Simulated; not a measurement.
Ionisation ladder of seaborgium, from Sg III to Sg XIV. Each ion is in the ground configuration listed by NIST, and IE = E(next ion) - E(this ion). Method: scalar-relativistic Kohn-Sham, PBEsol, spin-unpolarised, spherical densities, point nucleus; computed with a radial shooting solver on a logarithmic mesh with Libxc functionals.

species      configuration  E (hartree)  IE, Delta-SCF (eV)  IE, NIST (eV)       kind  error (eV)
Sg III   [Rn] 5f14 6d3 7s1  -40524.0823              25.857           25.8  semi-emp.      +0.057
Sg IV        [Rn] 5f14 6d3  -40523.1321              34.588           35.5  semi-emp.      -0.912
Sg V         [Rn] 5f14 6d2  -40521.8610              46.029           47.2  semi-emp.      -1.171
Sg VI        [Rn] 5f14 6d1  -40520.1694              58.163           59.3  semi-emp.      -1.137
Sg VII           [Rn] 5f14  -40518.0320              109.88            109     theory        +0.9
Sg VIII          [Rn] 5f13  -40513.9939              132.24            122     theory       +10.2
Sg IX            [Rn] 5f12  -40509.1343              155.51            152     theory        +3.5
Sg X             [Rn] 5f11  -40503.4194              179.63            170     theory        +9.6
Sg XI            [Rn] 5f10  -40496.8180              204.56            200     theory        +4.6
Sg XII            [Rn] 5f9  -40489.3003              230.26            224     theory        +6.3
Sg XIII           [Rn] 5f8  -40480.8384              256.69            251     theory        +5.7
Sg XIV            [Rn] 5f7  -40471.4054              283.81            285     theory        -1.2

Reference values: NIST Atomic Spectra Database (exp. = measured, semi-emp. = semi-empirical, theory = theoretical value adopted there). The ionisation energy per charge of the ion left behind rises most, in proportion, at Sg VII ([Rn] 5f14), from 9.694 to 15.697 eV. Against the entries that are not theoretical the mean signed error is -1.7 % and the largest -2.6 %. Spin polarisation and multiplet splitting are left out, so open shells lie too high by an amount that depends on their filling. Spin-orbit splitting is averaged out at the scalar-relativistic level.

Beside tabulated values, note that spin-unpolarised runs miss the spin-polarisation part of the exchange energy of open shells, and scalar-relativistic runs lack spin-orbit coupling.

Timing: 13 timed runs behind this took 0.21 to 6.3 s of wall time each (median 0.23 s), on one thread (processor not recorded).
